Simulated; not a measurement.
Reactions of ClH2NO2W (`[NH2][W](=[O])(=[O])[Cl]`).

Isolated molecules relaxed with PBE0-D4/def2-TZVP; ΔE leaves out vibrations. CCSD(T)/CBS adds triple-zeta CCSD(T) − MP2 to the extrapolated MP2 energy (def2 sets, frozen cores). This one scheme is used for every species. Functionals use def2-TZVPP. Elements past krypton have def2 core potentials. For Ge, In, W outer-core shells are correlated without core-valence functions, which leaves a few kJ/mol of doubt a bond. Scalar relativity is left out up to krypton. Each species was taken in one conformer, which may not be the lowest.

```json
{"reaction": "`[NH2][W](=[O])(=[O])[Cl]` + NH₃ → `[NH2][W]([NH2])(=[O])=[O]` + HCl", "CCSD(T)/CBS(def2) (kJ/mol)": "?"}
{"reaction": "`[NH2][W](=[O])(=[O])[Cl]` + `CC#C[O][GeH3]` → `[CH3][W](=[O])(=[O])[Cl]` + `NC#C[O][GeH3]`", "CCSD(T)/CBS(def2) (kJ/mol)": "135"}
{"reaction": "`[NH2][W](=[O])(=[O])[Cl]` + H–F → `[NH2][W](=[O])(=[O])[F]` + HCl", "CCSD(T)/CBS(def2) (kJ/mol)": "10"}
{"reaction": "`[NH2][W](=[O])(=[O])[Cl]` + `F[SiH2][GeH3]` → `[O]=[W](=[O])([F])[Cl]` + `N[SiH2][GeH3]`", "CCSD(T)/CBS(def2) (kJ/mol)": "50"}
{"reaction": "`[NH2][W](=[O])(=[O])[Cl]` + CH₄ → `[CH3][W](=[O])(=[O])[Cl]` + NH₃", "CCSD(T)/CBS(def2) (kJ/mol)": "88"}
{"reaction": "`[NH2][W](=[O])(=[O])[Cl]` + HCl → `[O]=[W](=[O])([Cl])[Cl]` + NH₃", "CCSD(T)/CBS(def2) (kJ/mol)": "?"}
{"reaction": "`[NH2][W](=[O])(=[O])[Cl]` + `[OH][InH][F]` → `[NH2][W](=[O])(=[O])[F]` + `[OH][InH][Cl]`", "CCSD(T)/CBS(def2) (kJ/mol)": "-54"}
{"reaction": "`[NH2][W](=[O])(=[O])[Cl]` + CH₄ → `[CH3][W]([NH2])(=[O])=[O]` + HCl", "CCSD(T)/CBS(def2) (kJ/mol)": "136"}
{"reaction": "`[NH2][W](=[O])(=[O])[Cl]` + H–F → `[O]=[W](=[O])([F])[Cl]` + NH₃", "CCSD(T)/CBS(def2) (kJ/mol)": "?"}
{"reaction": "`[NH2][W](=[O])(=[O])[Cl]` + `F[SiH]([SiH3])[SiH2]Cl` → `[O]=[W](=[O])([Cl])[Cl]` + `N[SiH2][SiH](F)[SiH3]`", "CCSD(T)/CBS(def2) (kJ/mol)": "15"}
```

(1) Fill in the missing values. (An estimate is asked.)

Largest T1 diagnostic: 0.023, for `[CH3][W](=[O])(=[O])[Cl]`.

## Answers

(1) The calculation gave: `[NH2][W](=[O])(=[O])[Cl]` + NH₃ → `[NH2][W]([NH2])(=[O])=[O]` + HCl: +62.7 kJ/mol; `[NH2][W](=[O])(=[O])[Cl]` + HCl → `[O]=[W](=[O])([Cl])[Cl]` + NH₃: -40.0 kJ/mol; `[NH2][W](=[O])(=[O])[Cl]` + H–F → `[O]=[W](=[O])([F])[Cl]` + NH₃: -29.5 kJ/mol.

Wall-clock times of runs on species here (2 to 13 atoms): PBE0-D4/def2-TZVPP single point (19 runs), 0.15 to 5.5 s each on 2 to 4 threads; PBE0-D4/def2-TZVP relaxation (19 runs), 0.65 to 75 s each on 2 to 4 threads; CCSD(T)/def2-TZVPP single point (19 runs), 0.25 s to 6.7 min each on 2 to 4 threads, plus one NVIDIA H100 GPU for one of the runs; PBE0-D4/def2-TZVP vibrational analysis (14 runs), 1.2 s to 3.2 min each on 2 to 4 threads. They ran on various AMD EPYC, Arm Neoverse and Intel Xeon processors (where recorded). Some hosts and some GPUs were shared with other jobs. The program was a development build.
